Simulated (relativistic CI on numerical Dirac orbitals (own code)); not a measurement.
Radial parameters of Bh XCVIII

These numbers are calculated, not measured: Dirac-Coulomb-Breit CI, separate exchange-only KLI orbitals for each configuration, a model potential for QED, unscaled Slater integrals (own radial code, finite nucleus).

Slater integrals F^k, G^k are unscaled and averaged over j, outside the closed core 1s2; ζ comes from projecting the Hamiltonian with its Breit term on Σ l·s of the shell.

- 2s2 2p5 3s: ζ(2p) = 4.5906e+07, G^1(2p,3s) = 258970 cm⁻¹; <r>(2p) = 0.04195, <r^2>(2p) = 0.002211, <r>(3s) = 0.1075, <r^2>(3s) = 0.01336 (bohr units).
- 2s2 2p5 3p: ζ(2p) = 4.5915e+07, F^2(2p,3p) = 635110, G^0(2p,3p) = 287940, G^2(2p,3p) = 287220, ζ(3p) = 1.3023e+07 cm⁻¹; <r>(2p) = 0.04196, <r^2>(2p) = 0.002212, <r>(3p) = 0.1108, <r^2>(3p) = 0.01442 (bohr units).
- 2s2 2p5 3d: ζ(2p) = 4.5955e+07, F^2(2p,3d) = 746400, G^1(2p,3d) = 678150, G^3(2p,3d) = 390460, ζ(3d) = 1.5264e+06 cm⁻¹; <r>(2p) = 0.04195, <r^2>(2p) = 0.002212, <r>(3d) = 0.1011, <r^2>(3d) = 0.01179 (bohr units).

Averages of the first 10 configurations, taken without configuration mixing, which lowers the lowest level and can move excited configurations by several eV; other configurations of the list can lie among them:

| Configuration | Parity | States | Average energy above the lowest level (eV) |
| --- | --- | --- | --- |
| 2s2 2p6 | even | 1 | 2.7 |
| 2s2 2p5 3s | odd | 12 | 19774.9 |
| 2s2 2p5 3p | even | 36 | 21659.9 |
| 2s2 2p5 3d | odd | 60 | 23012.3 |
| 2s 2p6 3s | even | 4 | 26356.5 |
| 2s 2p6 3p | odd | 12 | 28228.7 |
| 2s2 2p5 4s | odd | 12 | 28269.7 |
| 2s2 2p5 4p | even | 36 | 29038.0 |
| 2s 2p6 3d | even | 20 | 29582.6 |
| 2s2 2p5 4d | odd | 60 | 29589.2 |

Timing: the calculation behind this took 0.59 s (wall time) on one thread (processor not recorded).
